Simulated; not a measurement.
Reactions of CH₄BClO (`OCBCl`).

Calculated with an electronic-structure code (gas phase, PBE0-D4/def2-TZVP geometries, no zero-point term in ΔE). CCSD(T)/CBS is the MP2 limit (def2-TZVPP, def2-QZVPP) plus CCSD(T) − MP2 in def2-TZVPP, frozen cores. This one scheme is used for every species. Functionals use def2-TZVPP. For Ge outer-core shells are correlated without core-valence functions, which leaves a few kJ/mol of doubt a bond. Scalar relativity is left out up to krypton. Each species was taken in one conformer, which may not be the lowest. Close contacts that the SMILES don't draw, and that count in the energies: Cl···Al 2.55 Å in `[CH3][Al]([CH3])[O]BCl`.

| reaction | r2SCAN-D4 (kJ/mol) | HF/CBS(def2) (kJ/mol) | PBE0-D4 (kJ/mol) |
| --- | --- | --- | --- |
| `OCBCl` + `[NH2][GeH3]` → `OC[NH][GeH3]` + `BCl` | 56 | 41 | 55 |
| `OCBCl` + dimethyl ether → `COCCO` + `BCl` | 27 | 12 | 27 |
| `OCBCl` + `OCC(F)(F)F` → `FC(F)(F)COBCl` + CH₃OH | -124 | -140 | -120 |
| `OCBCl` + `[CH3][Al]([CH3])[OH]` → `[CH3][Al]([CH3])[O]BCl` + CH₃OH | -157 | -157 | -153 |
| `OCBCl` + SiH₄ → `[SiH3]BCl` + CH₃OH | 34 | 30 | 30 |
| `OCBCl` + acetylene → `C#CBCO` + HCl | 38 | 42 | 39 |
| `OCBCl` + HCl → `ClBCl` + CH₃OH | -80 | -88 | -78 |
| `OCBCl` + H₂S → `SCBCl` + H₂O | -34 | -33 | -37 |

(1) Give the CCSD(T)/CBS values in the same order. (Estimate.)

Largest T1 diagnostic: 0.014, for `[SiH3]BCl`.

Results:

(1) The program gave: 49, 19, -126, -157, 29, 43, -80, -44 kJ/mol.

Wall times of runs on species here (2 to 13 atoms): PBE0-D4/def2-TZVPP single point (20 runs), 0.2 to 6.5 s each on 2 to 4 threads, plus one NVIDIA H100 GPU for 2 of the runs; PBE0-D4/def2-TZVP vibrational analysis (16 runs), 0.8 s to 4.7 min each on 2 to 4 threads. They ran on various AMD EPYC, Arm Neoverse and Intel Xeon processors (where recorded). Some hosts and some GPUs were shared, so the times are rough. The program was a development build.
